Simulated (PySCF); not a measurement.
C₂H₂BF₃, SMILES F/C=C\B(F)F. Heavy atoms are numbered as in [F:1]/[CH:2]=[CH:3]\[B:4]([F:5])[F:6]. Hydrogens are named by the atom that carries them.

The structure is a stationary point at PBE-D3(BJ)/def2-SVP. The structure was generated by enumeration; whether it is a known compound was not checked. Other conformers were not sampled.

Computed with PySCF with PBE/def2-TZVP.

ESP charges are fitted to the potential on shells at 1.4 to 2.0 van der Waals radii. Atomic charges (e), one atom of each kind:

```tsv
atom	ESP fit	Mulliken	Löwdin	meta-Löwdin	IAO
F1	-0.11	-0.12	0.22	-0.21	-0.22
C2 (CH)	0.15	0.12	-0.23	0.22	0.20
C3 (CH)	-0.58	-0.31	-0.13	-0.32	-0.40
B4	0.77	0.48	?	0.57	0.67
F5	-0.27	-0.21	?	-0.27	-0.29
H on C2	0.13	0.12	0.13	0.13	0.16
H on C3	0.20	0.13	?	0.15	0.18
```

Question: Complete the blanks. (The exact figures need the calculation; the answer reports its results.)

Answer: 
- B4, Löwdin: -0.87
- F5, Löwdin: 0.36
- H on C3, Löwdin: 0.18

Question: Give the Mayer and Wiberg (Löwdin basis) orders of the bonds. (The exact figures need the calculation; the answer reports its results.)

Answer: 
```csv
bond,Mayer,Wiberg
F1–C2,1.14,1.81
C2–C3,1.76,1.98
C3–B4,1.05,1.25
B4–F5,1.25,2.09
B4–F6,1.22,2.08
```
